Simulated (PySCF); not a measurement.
**Dipole moment and polarisability of `C#CC#CCC#CC`**

Species: C₈H₆.
Cartesian coordinates in Å at the PBE0-D3(BJ)/def2-SVP level; atoms count from 1:
```xyz
14
C8H6 angstrom
C      3.3525    1.8214    2.8583
C      2.6020    1.6613    1.9140
C      1.7553    1.4806    0.8500
C      1.0052    1.3241   -0.0956
C      0.1037    1.1354   -1.2280
C     -0.7276   -0.0641   -1.1230
C     -1.4117   -1.0584   -1.0282
C     -2.2315   -2.2534   -0.9137
H      4.0155    1.9628    3.6913
H     -0.5402    2.0284   -1.3254
H      0.6997    1.0966   -2.1580
H     -1.6978   -3.0457   -0.3664
H     -2.4960   -2.6501   -1.9061
H     -3.1677   -2.0436   -0.3736
```

Level: CAM-B3LYP/def2-SVPD (PySCF), static field, nuclei fixed, core orbitals frozen in the response. The polarisability tensor in these axes (au):

```
x   107.38  28.21  39.40
y    28.21  87.02  11.68
z    39.40  11.68 105.69
```

Question: Diagonalise the tensor; give its mean and Δα, where Δα² is half the sum of the squared differences of the eigenvalues.

Answer: Principal values 59.86, 82.68 and 157.56 au; mean 100.03 au = 14.82 Å³ = 16.49 × 10⁻⁴⁰ C²·m²/J; Δα = 88.53 au (88 % of the mean).

Question: What is the dipole moment, and where does it point?

Answer: (-0.86, -0.54, -0.68) D, 1.22 D in size, pointing from the negative to the positive side. Measured along this direction, the outermost atoms are H9 at the negative end and H13 at the positive end.

Question: Along which axes do the principal values lie, and how far do the nuclei extend along each?

Answer: Largest value along (0.69, 0.38, 0.61), where the nuclei span 9.69 Å; middle along (0.15, 0.76, -0.63), 4.63 Å; least along (0.71, -0.53, -0.47), 1.90 Å. The response follows the extents in order.

Question: Rayleigh depolarisation ratio (linearly polarised light, static tensor)?

Answer: ρ = 3Δα²/(45ᾱ² + 4Δα²) = 23510.1/(450284 + 31346.7) = 0.0488.

Question: What molar refraction does this α imply?

Answer: Lorentz–Lorenz: R = (4π/3)N_A α = 2.5225 cm³/(mol·Å³) × 14.82 Å³ = 37.4 cm³/mol, in the limit of long wavelengths.

Question: Find the Langevin capture rate constant for O2+ (31.990 u) meeting this molecule (102.047 u), k = 2.342 × 10⁻⁹ cm³/s × √(α in Å³ / reduced mass in u).

Answer: The reduced mass is 24.35 u, so k = 1.83 × 10⁻⁹ cm³/s. The formula leaves out the permanent dipole, which adds to the capture rate.

Geometry: PBE0-D3(BJ)/def2-SVP; no solvent, vibrations or thermal averaging.

The run behind these numbers computed excited states as well. Rough CPU time on one thread of a shared machine: about 50 s.

Run time: the TDDFT CAM-B3LYP/def2-SVPD run behind this (14 atoms in its input) needed 53 s (wall time) on one thread (processor not recorded).
